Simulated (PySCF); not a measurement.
Species: Ni(PH3)3(CO), CH9NiOP3 (singlet state).
SMILES: `[O+]#[C-]->[Ni](<-[PH3])(<-[PH3])<-[PH3]`

The closed-shell ground state was solved at several levels (PySCF, density fitting, gas phase, non-relativistic). Isolated species at its PBE0-D3(BJ)/def2-SVP geometry, gas phase.

```
                         level  basis functions  total energy (Eh)  HOMO (eV)  LUMO (eV)  gap (eV)  dipole (D)
PBE0/pcSseg-1 (pcSseg-2 on Ni)              224         -2650.3876      -5.92       0.15      6.07        3.14
             wB97X-D/def2-SVPD              221         -2650.5693      -7.76       1.63      9.39        3.06
 PBE/pcSseg-1 (pcSseg-2 on Ni)              224         -2650.3593      -4.78      -0.81      3.97        3.02
```

Question: What might B3LYP/pcSseg-1 (pcSseg-2 on Ni) (224 basis functions) give for the same quantities?

Answer: Total energy -2651.2698 Eh, HOMO -5.69 eV, LUMO -0.11 eV, gap 5.58 eV, dipole 3.06 D.

Question: Over all these levels, which gives the widest orbital gap and which the narrowest?

Answer: wB97X-D/def2-SVPD (range-separated hybrid) has the widest, 9.39 eV, and PBE/pcSseg-1 (pcSseg-2 on Ni) (GGA) the narrowest, 3.97 eV. Functional and basis both differ between the two, so the spread mixes both effects.

Question: In the pcSseg-1 (pcSseg-2 on Ni) basis, how does the gap go with the fixed share of exact exchange?

Answer: PBE (0 %) 3.97 eV; B3LYP (20 %) 5.58 eV; PBE0 (25 %) 6.07 eV. Each rise in the share widens the gap here.

Question: How far do the dipole and the HOMO energy spread over the levels?

Answer: The dipole runs from 3.02 to 3.14 D (mean 3.07 D) and the HOMO from -7.76 to -4.78 eV.

The pairwise dispersion term of wB97X-D wasn't added to the energies; at a given geometry it leaves orbitals and properties as they are.

Wall time of the runs with 15 atoms in the input: B3LYP/pcSseg-1 Ni:pcSseg-2 NMR shielding, 39 s; PBE0/pcSseg-1 Ni:pcSseg-2 NMR shielding, 57 s; TDDFT wB97X-D/def2-SVPD, 77 s; PBE/pcSseg-1 Ni:pcSseg-2 NMR shielding, 2.5 min. They ran on one thread of Arm Neoverse V2. This isn't a like-for-like benchmark. The hosts were shared, so the times are rough.
